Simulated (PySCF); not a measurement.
Compound: ZnMe2(dadMe), C6H14N2Zn (singlet state).
Structure used (PBE0-D3(BJ)/def2-SVP), in Å, numbered top down from 1:
```
atom  x, y, z in Å
Zn1    0.888   -0.006    0.626
C2     0.255   -0.046    2.526
H3    -0.841    0.053    2.606
H4     0.701    0.767    3.125
H5     0.533   -0.990    3.029
C6     2.472    0.034   -0.598
H7     2.182   -0.025   -1.662
H8     3.170   -0.798   -0.403
H9     3.055    0.964   -0.473
N10   -0.562    1.349   -0.392
C11   -0.507    2.779   -0.355
C12   -1.470    0.741   -1.044
C13   -1.479   -0.728   -1.045
N14   -0.569   -1.349   -0.408
C15   -0.535   -2.779   -0.366
H16   -0.566    3.109    0.695
H17   -1.308    3.267   -0.938
H18    0.474    3.108   -0.733
H19   -2.256    1.275   -1.607
H20   -2.279   -1.251   -1.599
H21   -1.349   -3.257   -0.939
H22    0.436   -3.124   -0.754
H23   -0.587   -3.104    0.686
```

Computed at PBE0/pcSseg-1 (pcSseg-2 on Zn) (PySCF, non-relativistic), with Q(67Zn) = 0.15 b, Q(14N) = 0.02044 b: Zn1, 67Zn (I = 5/2): χzz = -77.92 MHz, η = 0.443; N10, 14N (I = 1): χzz = -4.697 MHz, η = 0.412.

Find the zero-field quadrupole resonance frequencies of 67Zn at Zn1.

From the eigenvalues of H = χ/[4I(2I − 1)] × [3Iz² − I(I + 1) + η(Ix² − Iy²)], steps between neighbouring levels, labelled as for η = 0: ±1/2↔±3/2 13.96 MHz, ±3/2↔±5/2 22.56 MHz (zinc bonded to 2 C and 2 N).

Find the zero-field quadrupole resonance frequencies of 14N at N10.

From ν± = (3/4)|χ|(1 ± η/3) and ν0 = |χ|η/2: ν+ 4.006 MHz, ν− 3.040 MHz, ν0 0.967 MHz (nitrogen bonded to 2 C and Zn).

In a crystal, neighbours and librations shift these lines. Geometry: PBE0-D3(BJ)/def2-SVP; no solvent, vibrations or thermal averaging. With so small a basis the couplings can be 20 % off. Field gradients at transition-metal nuclei can change strongly with the functional.

These values come from a run that also computed NMR shieldings. The run took 58 s wall, 2.3 min CPU (grids of density and orbitals included) on Intel Xeon at 2.60 GHz, 2 threads (shared host), and the process peaked at 2.3 GiB of memory.
